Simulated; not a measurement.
Species: Cf2+. Configuration: [Rn] 5f10 (the NIST ground configuration). All-electron calculation, Dirac Kohn-Sham, PBE, spin-unpolarised, spherical densities, finite nucleus; open shells fill j = l - 1/2 first; Fermi nuclear charge, rms radius 5.84 fm (estimated from 0.836 A^(1/3) + 0.57 fm). Program: a radial shooting solver on a logarithmic mesh with Libxc functionals.

Normalised radial functions P(r) = r R(r) (large component), r in bohr:

r,5d5/2,6s1/2,5f7/2
0.0005908,0.0000,0.0600,0.0000
0.0006878,0.0000,0.0660,0.0000
0.0007943,0.0000,0.0721,0.0000
0.0009247,0.0000,0.0790,0.0000
0.001068,0.0000,0.0858,0.0000
0.001243,0.0000,0.0934,0.0000
0.001436,0.0001,0.1007,0.0000
0.001658,0.0001,0.1082,0.0000
0.00193,0.0001,0.1160,0.0000
0.002229,0.0002,0.1231,0.0000
0.002595,0.0003,0.1301,0.0000
0.002997,0.0005,0.1358,0.0000
0.003489,0.0007,0.1404,0.0000
0.00403,0.0011,0.1429,0.0000
0.004654,0.0016,0.1431,0.0000
0.005418,0.0024,0.1399,0.0000
0.006257,0.0036,0.1329,0.0000
0.007284,0.0055,0.1205,0.0001
0.008412,0.0080,0.1033,0.0001
0.009793,0.0119,0.0786,0.0002
0.01131,0.0173,0.0488,0.0003
0.01306,0.0249,0.0128,0.0004
0.01521,0.0362,-0.0308,0.0008
0.01756,0.0511,-0.0756,0.0013
0.02044,0.0725,-0.1233,0.0022
0.02361,0.0998,-0.1643,0.0036
0.02749,0.1374,-0.1970,0.0059
0.03174,0.1824,-0.2113,0.0095
0.03666,0.2371,-0.2028,0.0151
0.04268,0.3041,-0.1636,0.0241
0.04929,0.3731,-0.0962,0.0370
0.05738,0.4447,0.0022,0.0568
0.06627,0.5009,0.1093,0.0834
0.07714,0.5325,0.2151,0.1217
0.08909,0.5193,0.2824,0.1691
0.1029,0.4482,0.2919,0.2275
0.1198,0.2992,0.2211,0.2988
0.1383,0.0899,0.0794,0.3704
0.161,-0.1806,-0.1180,0.4404
0.186,-0.4421,-0.2961,0.4885
0.2165,-0.6608,-0.4034,0.5034
0.2501,-0.7508,-0.3745,0.4683
0.2888,-0.6801,-0.2042,0.3745
0.3362,-0.4177,0.0854,0.2095
0.3883,-0.0243,0.3718,-0.0006
0.452,0.4617,0.5661,-0.2568
0.522,0.8892,0.5603,-0.5023
0.6077,1.2058,0.3291,-0.7287
0.7018,1.3226,-0.0476,-0.8832
0.8105,1.2608,-0.4690,-0.9640
0.9436,1.0532,-0.8361,-0.9695
1.09,0.7936,-1.0287,-0.9124
1.269,0.5246,-1.0460,-0.8076
1.465,0.3173,-0.9195,-0.6862
1.706,0.1650,-0.7028,-0.5525
1.97,0.0783,-0.4831,-0.4321
2.275,0.0324,-0.2949,-0.3250
2.648,0.0108,-0.1529,-0.2300
3.058,0.0032,-0.0714,-0.1583
3.561,0.0007,-0.0271,-0.1006
4.112,0.0001,-0.0091,-0.0611
4.787,0.0000,-0.0023,-0.0328
5.529,0.0000,-0.0005,-0.0164

5d5/2: eigenvalue -134.71 eV, 2 radial nodes at r = 0.146, 0.391 bohr, <r> = 0.786 bohr, 90 % of the charge inside 1.14 bohr. 6s1/2: eigenvalue -69.939 eV, 5 radial nodes at r = 0.0137, 0.0572, 0.147, 0.323, 0.690 bohr, <r> = 1.31 bohr, 90 % of the charge inside 1.86 bohr. 5f7/2: eigenvalue -17.257 eV, 1 radial node at r = 0.388 bohr, <r> = 1.21 bohr, 90 % of the charge inside 1.98 bohr.

Run time: the run behind this took 0.24 s of wall time on one thread (processor not recorded).
